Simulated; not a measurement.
Consider the formal exchange of groups at a C–Si bond: `C[SiH](S)CO` + `O=CCC=O` → `CC(=O)CC=O` + `OC[SiH2]S`.

Program: an electronic-structure code. Geometries: PBE0-D4/def2-TZVP. ΔE: electronic, gas phase. CBS: MP2 limit from def2 TZ/QZ plus the TZ coupled-cluster correction, frozen cores. DFT in def2-TZVPP. One conformer a species, not always the lowest.

Question: Is it downhill or uphill in electronic energy at CCSD(T)/CBS, and by how much? (Best estimate.)

Answer: Computed: Uphill: ΔE = +14.6 kJ/mol.

Question: What do these levels give: r2SCAN-D4, ωB97M-V, r2SCAN, HF/def2-TZVPP, MP2/def2-TZVPP, CCSD/CBS(def2)? (An estimate is asked.)

Answer: the program gave: r2SCAN-D4 15.7, ωB97M-V 15.3, r2SCAN 15.4, HF/def2-TZVPP 1.9, MP2/def2-TZVPP 15.7, CCSD/CBS(def2) 13.0 kJ/mol.

Largest T1 diagnostic among the species: 0.016.

From PBE to PBE0 (25 % exact exchange), in def2-TZVPP and without D4, ΔE moves by −3.1 kJ/mol. In def2-TZVPP, CCSD(T) changes the Hartree–Fock value by +12.2 kJ/mol (the triples alone add +1.7 kJ/mol) and MP2 changes it by +13.8 kJ/mol.

Wall-clock times of runs on species here (9 to 13 atoms): PBE0-D4/def2-TZVPP single point (4 runs), 1.9 to 5.5 s each; PBE0-D4/def2-TZVP vibrational analysis (3 runs), 94 s to 5.7 min each. They ran on 2 to 4 threads of Arm Neoverse V1 or Intel Xeon 6975P-C (where recorded). Some hosts were shared with other jobs. The program was a development build.
